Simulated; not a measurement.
`BC(B)(C)F` + `C[SiH]([SiH3])[SiH3]` → `B[SiH](C)[SiH3]` + `BC(C)(F)[SiH3]`  (redistribution)

Computed with an electronic-structure code on PBE0-D4/def2-TZVP structures; ΔE is electronic, products minus reactants. CCSD(T)/CBS adds triple-zeta CCSD(T) − MP2 to the extrapolated MP2 energy (def2 sets, frozen cores). DFT in def2-TZVPP. B3LYP here is the variant with VWN-RPA as its local correlation; programs differ in this.

CCSD(T)/CBS gives +34.9 kJ/mol.

Question: Another level gave +32.0 kJ/mol. Which?
A. HF/def2-TZVPP
B. PBE0/def2-TZVPP
C. B3LYP/def2-TZVPP
D. r2SCAN/def2-TZVPP

Answer: C. B3LYP 32.0, PBE0 46.3, HF/def2-TZVPP 18.4, r2SCAN 39.8 kJ/mol.

Largest T1 diagnostic among the species: 0.013.

In def2-TZVPP, CCSD(T) changes the Hartree–Fock value by +15.8 kJ/mol (the triples alone add +2.1 kJ/mol) and MP2 changes it by +21.6 kJ/mol.

CCSD(T)/CBS has its own doubt, a few kJ/mol and more with outer-core shells, so smaller differences from it don't rank the levels.

Wall times of runs on species here: PBE0-D4/def2-TZVP vibrational analysis (3 runs), 74 s to 3.7 min each. They ran on 4 threads of AMD EPYC 9R45 or Arm Neoverse V1 (where recorded). Some shared hosts; development build.
